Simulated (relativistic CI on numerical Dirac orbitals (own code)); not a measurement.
## Slater and spin-orbit integrals, Ra XVIII

Method of calculation: Dirac-Coulomb-Breit CI, KLI orbitals optimised for each configuration, model QED, unscaled Slater integrals (own radial code, finite nucleus).

Slater integrals F^k, G^k are unscaled and averaged over j, outside the closed core [Kr] 4d10 4f14; ζ comes from projecting the Hamiltonian with its Breit term on Σ l·s of the shell.

- 5s²5p⁶5d³: F^2(5d,5d) = 120540, F^4(5d,5d) = 83078, ζ(5d) = 23257 cm⁻¹; <r>(5d) = 0.8753, <r^2>(5d) = 0.8597 (bohr units).
- 5s²5p⁶5d²5f: F^2(5d,5d) = 120600, F^4(5d,5d) = 83098, ζ(5d) = 23463, F^2(5d,5f) = 105960, F^4(5d,5f) = 71427, G^1(5d,5f) = 129940, G^3(5d,5f) = 82546, G^5(5d,5f) = 59935, ζ(5f) = 2804.2 cm⁻¹; <r>(5d) = 0.8743, <r^2>(5d) = 0.8581, <r>(5f) = 1.031, <r^2>(5f) = 1.203 (bohr units).
- 5s²5p⁵5d⁴: ζ(5p) = 237650, F^2(5d,5d) = 120680, F^4(5d,5d) = 83171, F^2(5p,5d) = 125620, G^1(5p,5d) = 155570, G^3(5p,5d) = 99140, ζ(5d) = 23439 cm⁻¹; <r>(5p) = 0.7748, <r^2>(5p) = 0.6715, <r>(5d) = 0.874, <r^2>(5d) = 0.8573 (bohr units).

(1) Give the Racah parameters of the d shell in 5s²5p⁶5d³.

In this model ζ of a weakly bound d, f or g electron outside closed shells comes out too small, for d by up to a factor of two or three and at times with the wrong sign; that of an outer p electron is too small as well.

Averages of the first 10 configurations, taken without configuration mixing, which lowers the lowest level and can move excited configurations by several eV; other configurations of the list can lie among them:

| Configuration | Parity | States | Average energy above the lowest level (eV) |
| --- | --- | --- | --- |
| 5s²5p⁶5d³ | even | 120 | 14.9 |
| 5s²5p⁶5d²5f | odd | 630 | 121.7 |
| 5s²5p⁵5d⁴ | odd | 1260 | 123.1 |
| 5s²5p⁶5d²6s | even | 90 | 100.2 |
| 5s²5p⁶5d²5g | even | 810 | 204.6 |
| 5s5p⁶5d⁴ | even | 420 | 214.9 |
| 5s²5p⁶5d²6p | odd | 270 | 134.2 |
| 5s²5p⁶5d5f6s | odd | 280 | 208.6 |
| 5s²5p⁶5d6s6p | odd | 120 | 221.1 |
| 5s²5p⁶5d²6d | even | 450 | 177.8 |

Answers

(1) B = F²/49 − 5F⁴/441 = 1518 cm⁻¹ and C = 35F⁴/441 = 6593 cm⁻¹.

Run time: the run behind this took 4.9 s on one thread of Arm Neoverse N1. The host was shared with other jobs.
